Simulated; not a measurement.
Reactions of BFGeH$_{6}$OSi (`BO[SiH2][GeH2][F]`).

Program: an electronic-structure code. Geometries: PBE0-D4/def2-TZVP. ΔE: electronic, gas phase. CBS: MP2 limit from def2 TZ/QZ plus the TZ coupled-cluster correction, frozen cores. This one scheme is used for every species. Functionals use def2-TZVPP. B3LYP here is the variant with VWN-RPA as its local correlation; programs differ in this. For Br, Ge outer-core shells are correlated without core-valence functions, which leaves a few kJ/mol of doubt a bond. Scalar relativity is left out up to krypton. One conformer a species, not always the lowest.

```json
{"reaction": "`BO[SiH2][GeH2][F]` + `N[SiH](Cl)Br` → `N[SiH](Cl)[GeH2][F]` + `BO[SiH2]Br`", "B3LYP-D4 (kcal/mol)": "-1.4", "r2SCAN-D4 (kcal/mol)": "-1.3", "MP2/CBS(def2) (kcal/mol)": "-1.7"}
{"reaction": "`BO[SiH2][GeH2][F]` + NH₃ → `[NH2][GeH2][F]` + `BO[SiH3]`", "B3LYP-D4 (kcal/mol)": "-3.2", "r2SCAN-D4 (kcal/mol)": "-3.4", "MP2/CBS(def2) (kcal/mol)": "-6.0"}
{"reaction": "`BO[SiH2][GeH2][F]` + `O[SiH]([SiH3])Cl` → `BO[SiH]([SiH3])Cl` + `O[SiH2][GeH2][F]`", "B3LYP-D4 (kcal/mol)": "0.5", "r2SCAN-D4 (kcal/mol)": "0.1", "MP2/CBS(def2) (kcal/mol)": "0.3"}
{"reaction": "`BO[SiH2][GeH2][F]` + CH₃NH₂ → `BO[SiH2]N` + `[CH3][GeH2][F]`", "B3LYP-D4 (kcal/mol)": "-33.0", "r2SCAN-D4 (kcal/mol)": "-34.5", "MP2/CBS(def2) (kcal/mol)": "-38.4"}
{"reaction": "`BO[SiH2][GeH2][F]` + CH₃NH₂ → `C[NH][GeH2][F]` + `BO[SiH3]`", "B3LYP-D4 (kcal/mol)": "-3.8", "r2SCAN-D4 (kcal/mol)": "-3.7", "MP2/CBS(def2) (kcal/mol)": "-7.2"}
{"reaction": "`BO[SiH2][GeH2][F]` + `C=N` → `BN=C` + `O[SiH2][GeH2][F]`", "B3LYP-D4 (kcal/mol)": "1.5", "r2SCAN-D4 (kcal/mol)": "-0.6", "MP2/CBS(def2) (kcal/mol)": "3.7"}
{"reaction": "`BO[SiH2][GeH2][F]` + `[CH3][GeH3]` → `[BH2][GeH2][CH3]` + `O[SiH2][GeH2][F]`", "B3LYP-D4 (kcal/mol)": "37.5", "r2SCAN-D4 (kcal/mol)": "35.9", "MP2/CBS(def2) (kcal/mol)": "36.1"}
{"reaction": "`BO[SiH2][GeH2][F]` + `BOC(C)C` → `CC(C)[O][GeH2][F]` + `BO[SiH2]B`", "B3LYP-D4 (kcal/mol)": "33.9", "r2SCAN-D4 (kcal/mol)": "33.0", "MP2/CBS(def2) (kcal/mol)": "32.0"}
{"reaction": "`BO[SiH2][GeH2][F]` + CH₄ → `BO[SiH2]C` + `[F][GeH3]`", "B3LYP-D4 (kcal/mol)": "2.2", "r2SCAN-D4 (kcal/mol)": "1.5", "MP2/CBS(def2) (kcal/mol)": "0.0"}
{"reaction": "`BO[SiH2][GeH2][F]` + `S[CH2][GeH3]` → `[F][GeH2][CH2][GeH3]` + `BO[SiH2]S`", "B3LYP-D4 (kcal/mol)": "-26.4", "r2SCAN-D4 (kcal/mol)": "-28.3", "MP2/CBS(def2) (kcal/mol)": "-31.5"}
```

(1) Give the CCSD(T)/CBS values in the same order. (An estimate is asked.)

Largest T1 diagnostic: 0.016, for `BN=C`.

## Answers

(1) The calculation gave: -1.6, -4.6, 0.3, -35.7, -5.5, 4.2, 35.4, 31.8, 0.9, -29.5 kcal/mol.

Wall-clock times of runs on species here (4 to 15 atoms): PBE0-D4/def2-TZVPP single point (27 runs), 0.25 to 14 s each on 2 to 4 threads; B3LYP-D4/def2-TZVPP single point (27 runs), 0.4 to 25 s each on 2 to 4 threads; r2SCAN-D4/def2-TZVPP single point (27 runs), 0.6 to 18 s each on 2 to 4 threads; PBE0-D4/def2-TZVP relaxation (27 runs), 0.85 s to 2.6 min each on 2 to 4 threads, plus one NVIDIA H100 GPU for 2 of the runs; CCSD(T)/def2-TZVPP single point (27 runs), 0.55 s to 6.1 min each on 2 to 4 threads, plus one NVIDIA H100 GPU for 3 of the runs; PBE0-D4/def2-TZVP vibrational analysis (22 runs), 1.7 s to 3.2 min each on 2 to 4 threads, plus one NVIDIA H100 GPU for one of the runs. They ran on various AMD EPYC, Arm Neoverse and Intel Xeon processors (where recorded). Some hosts and some GPUs were shared with other jobs. The program was a development build.
